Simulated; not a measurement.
# Redistribution: CHBrCl2 + CHBrI2 → CHCl2I + CHBr2I

Species: CHBrCl2 (bromodichloromethane) `ClC(Cl)Br`, singlet; CHBrI2 (bromodiiodomethane) `BrC(I)I`, singlet; CHCl2I (dichloroiodomethane) `ClC(Cl)I`, singlet; CHBr2I (dibromoiodomethane) `BrC(Br)I`, singlet. The partners trade Br for I; both sit on C, so the bond types are kept.

Shapes, held fixed at every level: PBE0-D4/def2-TZVP. Programs: an electronic-structure code. The zero-point and thermal change to 298 K, harmonic and unscaled (PBE0-D4/def2-TZVP), is 0.0 kJ/mol.

```csv
level,kind,ΔH(298 K) (kJ/mol),less CCSD(T)/def2-TZVPP,core time (sum over the molecules)
HF/def2-SVP,Hartree–Fock,+3.7,+0.7,–
SPW92/def2-TZVPP,LDA,+1.5,-1.5,21 s
PBE-D4/def2-TZVPP,GGA,+1.5,-1.5,33 s
B3LYP-D4/def2-TZVPP,global hybrid,+1.6,-1.4,69 s
BHLYP-D4/def2-TZVPP,global hybrid,+3.0,0.0,54 s
wB97X-V/def2-TZVPP,range-separated hybrid,+2.6,-0.4,1.8 min
CCSD(T)/def2-SVP,coupled cluster or CI,+3.6,+0.6,81 s
CCSD(T)/def2-TZVPP,coupled cluster or CI,+3.0,0.0,24 min
```

The highest level, CCSD(T)/def2-TZVPP, gives ΔH(298 K) = +3.0 kJ/mol; the levels span +1.5 to +3.7. That is about zero within the method's error. The column of differences is taken from that level and isn't an error. No measured value is set beside it here. For atoms past krypton def2 sets carry core potentials with scalar relativity. Relativity is left out for Br. Outer-core shells of Br, I are correlated in most correlated rows, in sets that cover them unevenly. Core time is wall time times threads, on shared x86 and Arm servers, and rough.

Timing: 32 timed runs behind this (inputs of 5 atoms) took 0.95 s to 4.8 min of wall time each (median 4.2 s), on 2 to 4 threads of Arm Neoverse V1 or Arm Neoverse V2 (where recorded). Among them: PBE-D4/def2-TZVPP single point (4 runs), 1.6 to 3.7 s each; PBE0-D4/def2-TZVP vibrational analysis (4 runs), 32 s to 2.7 min each. Each time covers all that its run computed. Some hosts were shared with other jobs. The program was a development build.
